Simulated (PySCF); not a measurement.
Here is a job for PySCF.
```python
from pyscf import gto, scf, dft

mol = gto.M(
    atom='''
B    -0.85103693    0.06096459   -0.05926607
N     0.70400636   -0.07680200    0.02198812
H    -1.31066910   -0.65817881   -0.86241623
H    -1.21010950    1.21525847   -0.09762284
H    -1.37179730    0.05664760    1.03233308
H     0.95897137   -1.04341522    0.24745522
H     1.13876401    0.53781366    0.71440043
H     1.12198069    0.12466532   -0.89173616
''',
    basis='6-31g**',
    charge=1,
    spin=1,
    verbose=4,
)

mf = dft.UKS(mol)
mf.xc = 'm062x'
mf.kernel()
```

### Question
What does this run give for the total energy, number of basis functions, Mulliken (on the basis functions themselves) charges in atom order, HOMO energy?

### Answer

```yaml
total_energy: -82.813419 Ha
number_of_basis_functions: 58
Mulliken (on the basis functions themselves) charges in atom order: B1 -0.03, N2 -0.65, H3 0.10, H4 0.21, H5 0.21, H6 0.39, H7 0.38, H8 0.39
HOMO energy: -17.11 eV
```

These values belong to the state on which the SCF converged, which isn't shown to be the lowest.
